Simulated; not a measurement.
Species: V2+. Configuration: [Ar] 3d3. All-electron calculation, scalar-relativistic Kohn-Sham, BP86, spin-polarised, spherical densities, point nucleus; open shells are filled with parallel spins first. Program: a radial shooting solver on a logarithmic mesh with Libxc functionals.

Radial electron density D(r) = 4 pi r^2 rho(r):

| r (bohr) | D(r) (e/bohr) | spin D(r) |
|---|---|---|
| 0.006289 | 3.240 | -0.000242 |
| 0.007147 | 4.009 | -0.000299 |
| 0.008189 | 4.996 | -0.000373 |
| 0.009307 | 6.109 | -0.000455 |
| 0.01066 | 7.505 | -0.000559 |
| 0.01212 | 9.034 | -0.000673 |
| 0.01388 | 10.89 | -0.000812 |
| 0.01578 | 12.86 | -0.000959 |
| 0.01808 | 15.13 | -0.00113 |
| 0.02055 | 17.40 | -0.00130 |
| 0.02354 | 19.86 | -0.00150 |
| 0.02676 | 22.09 | -0.00168 |
| 0.03065 | 24.23 | -0.00188 |
| 0.03484 | 25.87 | -0.00207 |
| 0.0396 | 26.98 | -0.00226 |
| 0.04537 | 27.45 | -0.00248 |
| 0.05156 | 27.16 | -0.00273 |
| 0.05907 | 26.13 | -0.00305 |
| 0.06714 | 24.67 | -0.00344 |
| 0.07692 | 22.93 | -0.00388 |
| 0.08742 | 21.53 | -0.00416 |
| 0.1002 | 20.76 | -0.00385 |
| 0.1138 | 21.04 | -0.00213 |
| 0.1304 | 22.48 | 0.00293 |
| 0.1482 | 24.68 | 0.0133 |
| 0.1698 | 27.28 | 0.0343 |
| 0.193 | 29.15 | 0.0687 |
| 0.2211 | 29.68 | 0.128 |
| 0.2513 | 28.30 | 0.212 |
| 0.2879 | 24.85 | 0.339 |
| 0.3273 | 20.35 | 0.500 |
| 0.3749 | 15.38 | 0.717 |
| 0.4261 | 11.64 | 0.962 |
| 0.4882 | 9.452 | 1.26 |
| 0.5549 | 9.173 | 1.55 |
| 0.6306 | 10.06 | 1.82 |
| 0.7225 | 11.28 | 2.05 |
| 0.8212 | 11.80 | 2.17 |
| 0.9408 | 11.20 | 2.17 |
| 1.069 | 9.641 | 2.06 |
| 1.225 | 7.395 | 1.84 |
| 1.392 | 5.242 | 1.56 |
| 1.595 | 3.315 | 1.23 |
| 1.813 | 1.994 | 0.921 |
| 2.077 | 1.085 | 0.628 |
| 2.361 | 0.5785 | 0.403 |
| 2.705 | 0.2803 | 0.227 |
| 3.074 | 0.1328 | 0.119 |
| 3.522 | 0.05462 | 0.0518 |
| 4.003 | 0.02108 | 0.0206 |
| 4.586 | 0.006573 | 0.00652 |
| 5.212 | 0.001838 | 0.00183 |
| 5.971 | 0.0003771 | 0.000377 |

D(r) has 3 maxima, at r = 0.0461, 0.214, 0.821 bohr, and minima at 0.103, 0.533 bohr, inside which lie 2.13, 10.51 electrons.

Cost: the calculation behind this needed 0.23 s on one thread (processor not recorded).
